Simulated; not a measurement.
Question: All-electron atom: Ac in [Rn] 6d(up 0.5, down 0.5) 7s2 (fractional occupations, a model configuration). All-electron calculation, scalar-relativistic Kohn-Sham, PBEsol, spin-polarised, spherical densities, finite nucleus; Fermi nuclear charge, rms radius 5.6697 fm. Program: a radial shooting solver on a logarithmic mesh with Libxc functionals. Some entries of the table are withheld. Estimate them.

| orbital | occ. | eigenvalue (eV) | <r^2> (bohr^2) | r(max) (bohr) |
|---|---|---|---|---|
| 1s | 2 | -106954.6 | (1) | 0.008621 |
| 2s | 2 | -19747.62 | 0.004313 | 0.05082 |
| 2p | 6 | -16596.14 | 0.003792 | 0.04303 |
| 3s | 2 | -4924.581 | 0.02763 | 0.1436 |
| 3p | 6 | -4041.504 | 0.02927 | 0.1455 |
| 3d | 10 | -3233.007 | (2) | 0.1188 |
| 4s | 2 | -1223.148 | 0.1288 | 0.3205 |
| 4p | 6 | -934.1287 | 0.1493 | 0.3409 |
| 4d | 10 | -629.0945 | 0.1640 | 0.3446 |
| 4f | 14 | (3) | 0.1688 | 0.3019 |
| 5s | 2 | -262.4340 | 0.5701 | 0.6740 |
| 5p | 6 | -175.0917 | 0.7267 | 0.7485 |
| 5d | 10 | -80.1231 | 1.050 | 0.8571 |
| 6s | 2 | -40.5919 | 2.858 | 1.462 |
| 6p | 6 | -20.1500 | 4.395 | 1.749 |
| 7s | 2 | -3.9702 | 21.03 | (4) |
| 6d | 1 | -2.2748 | 14.96 | 2.654 |

Answer: 
(1) 1s <r^2> (bohr^2): 0.0002874
(2) 3d <r^2> (bohr^2): 0.02432
(3) 4f eigenvalue (eV): -300.8395
(4) 7s r(max) (bohr): 3.751

The run behind this needed 0.34 s of wall time on one thread (processor not recorded).
